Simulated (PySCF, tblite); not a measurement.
Isomers of C5H7FSi, one GFN2-xTB conformer each. Single-point energies are computed at PBE0/pcSseg-1 (PySCF, gas phase, no added dispersion term), electronic only.

| SMILES | GFN2-xTB relative energy (kcal/mol) |
| --- | --- |
| C[Si]1(F)C=CC=C1 | 0.0 |
| C#CC[Si@@H]1C[C@H]1F | 76.3 |

Conformers: `[CH:1]#[C:2][CH2:3][Si@@H:4]1[CH2:5][C@H:6]1[F:7]` with C2–C3–Si4–C5 27°.

What does PBE0/pcSseg-1 give for the same structures?

```
              SMILES  PBE0/pcSseg-1 E (Eh)  PBE0/pcSseg-1 (kcal/mol)  GFN2-xTB (kcal/mol)  point group
    C[Si]1(F)C=CC=C1            -583.62268                       0.0                  0.0           Cs
C#CC[Si@@H]1C[C@H]1F            -583.46205                     100.8                 76.3           C1
```

Both levels put the same isomer lowest. As drawn, the lower has an Si–F bond and a C=C bond outside aromatic rings, which the higher lacks; the higher has a three-membered ring and a C≡C bond, which the lower lacks.

Which frontier levels, dipoles and rotational constants go with these structures?

| SMILES | HOMO (eV, PBE0/pcSseg-1) | LUMO (eV) | dipole (D) | A, B, C (MHz) |
| --- | --- | --- | --- | --- |
| C[Si]1(F)C=CC=C1 | -6.83 | -1.86 | 1.96 | 3580, 1701, 1693 |
| C#CC[Si@@H]1C[C@H]1F | -6.89 | 0.40 | 2.10 | 3847, 1311, 1138 |

What happens when harmonic zero-point energies from GFN2-xTB frequencies are added?

```json
{"SMILES": "C[Si]1(F)C=CC=C1", "ZPE (kcal/mol)": "65.0", "electronic (kcal/mol)": "0.0", "with ZPE (kcal/mol)": "0.0"}
{"SMILES": "C#CC[Si@@H]1C[C@H]1F", "ZPE (kcal/mol)": "62.0", "electronic (kcal/mol)": "100.8", "with ZPE (kcal/mol)": "97.8"}
```

The zero-point energies span 3.0 kcal/mol. The order is unchanged.

Wall times with 14 atoms in the input: PBE0/pcSseg-1 NMR shielding in PySCF (2 runs), 21 to 36 s each. They ran on one thread of Arm Neoverse N1 or Arm Neoverse V1. The times give a sense of scale. The hosts were shared with other jobs.
